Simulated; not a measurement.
The numbers below are computed, except where a source is named.
Sg24+, 82 electrons, occupied as [Hg] 6p2 (not the ground configuration).

Level of theory: Dirac Kohn-Sham, PBE, spin-unpolarised, spherical densities, finite nucleus; open shells are shared between the two j in proportion to 2j + 1; Fermi nuclear charge, rms radius 5.97 fm (estimated from 0.836 A^(1/3) + 0.57 fm) (a radial shooting solver on a logarithmic mesh with Libxc functionals).

Energy parts (eV):
part                       energy
total                 -1102860.53
kinetic                1489992.54
electron-nucleus      -2923933.86
Hartree                 347450.15
exchange-correlation    -16369.36

Orbitals (lengths in bohr, moments of r in powers of bohr; <r^-3> diverges for s and p1/2):
\begin{tabular}{lrrrr}
orbital & occ. & eigenvalue (eV) & <r^-3> & <1/r> \\ \hline
1s1/2 & 2 & -165743.0 & - & 162.6 \\
2s1/2 & 2 & -33303.65 & - & 42.71 \\
2p1/2 & 2 & -32371.32 & - & 42.98 \\
2p3/2 & 4 & -24402.56 & 59880 & 26.91 \\
3s1/2 & 2 & -9245.612 & - & 15.19 \\
3p1/2 & 2 & -8800.153 & - & 15.16 \\
3p3/2 & 4 & -6896.648 & 15860 & 10.89 \\
3d3/2 & 4 & -6199.217 & 2859 & 10.79 \\
3d5/2 & 6 & -5852.338 & 1996 & 10.08 \\
4s1/2 & 2 & -2997.288 & - & 6.517 \\
4p1/2 & 2 & -2784.471 & - & 6.426 \\
4p3/2 & 4 & -2250.460 & 4560 & 4.966 \\
4d3/2 & 4 & -1917.525 & 797.8 & 4.800 \\
4d5/2 & 6 & -1826.102 & 538.7 & 4.548 \\
4f5/2 & 6 & -1389.931 & 144.5 & 4.332 \\
4f7/2 & 8 & -1363.434 & 132.3 & 4.238 \\
5s1/2 & 2 & -1169.854 & - & 3.063 \\
5p1/2 & 2 & -1076.281 & - & 2.968 \\
5p3/2 & 4 & -918.6906 & 1372 & 2.432 \\
5d3/2 & 4 & -777.8177 & 224.3 & 2.269 \\
5d5/2 & 6 & -752.4101 & 151.5 & 2.177 \\
6s1/2 & 2 & -586.2632 & - & 1.626 \\
6p1/2 & 0.666667 & -545.3972 & - & 1.564 \\
6p3/2 & 1.33333 & -488.9749 & 506.2 & 1.350 \\
\end{tabular}

The highest occupied level is 6p3/2 at -488.97 eV. The density falls to 0.001 e/bohr^3 at r = 1.92 bohr. Summed over all electrons, <r^2> = 13.84 bohr^2, which gives a Langevin (diamagnetic) susceptibility term of -11 x 10^-6 cm^3/mol. The electron density at the nucleus is 2.054e+07 e/bohr^3.

Cost: the run behind this took 0.22 s of wall time on one thread (processor not recorded).
